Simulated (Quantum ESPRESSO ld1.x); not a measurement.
Results of a calculation; reference values are marked as such.
The californium ion Cf48+, 50 electrons, occupied as [Kr] 4d10 4f4. Level of theory: Dirac Kohn-Sham, PW91, spin-unpolarised, spherical densities, point nucleus; open shells are shared between the two j in proportion to 2j + 1 (ld1.x of Quantum ESPRESSO 7.5).

Normalised radial functions P(r) = r R(r) (large component), r in bohr:

```
   r/bohr * 4s1/2, o 4p1/2, + 4d5/2 (the largest magnitude, 2.27, reaches the edge; | marks zero, & curves that meet)
 0.001337                             +o   *
   0.0017                             + o   *
 0.002161                             + o    *
 0.002748                             + o    *
 0.003465                             +  o    *
 0.004405                             +   o   *
   0.0056                             +    o  *
 0.007119                             +     o*
  0.00905                             +    * o
  0.01151                             |+*      o
  0.01463                            *|+        o
  0.01859                        *    | +        o
  0.02364                    *        |  +        o
  0.03005                  *          |    +    o
   0.0382                  *          |     o+
  0.04856                       *    o|         +
  0.06173                     o       | *           +
  0.07848              o              |           *   +
  0.09976             o               |             +  *
   0.1268                    o        |       +   *
   0.1599                          +* |    o
   0.2033           * +               |                   o
   0.2585  *  +                       |                          o
   0.3286     +*                      |                      o
   0.4177             +  *            |            o
    0.531                      + *    |    o
   0.6751                           +*|o
   0.8582                             &
```

4s1/2: eigenvalue -3740.9 eV, 3 radial nodes at r = 0.0137, 0.0580, 0.156 bohr, <r> = 0.276 bohr, 90 % of the charge inside 0.393 bohr. 4p1/2: eigenvalue -3561.0 eV, 2 radial nodes at r = 0.0476, 0.147 bohr, <r> = 0.272 bohr, 90 % of the charge inside 0.392 bohr. 4d5/2: eigenvalue -2832.3 eV, 1 radial node at r = 0.151 bohr, <r> = 0.301 bohr, 90 % of the charge inside 0.439 bohr.

Time and hardware: the calculation behind this took 1.3 s on one thread (processor not recorded).
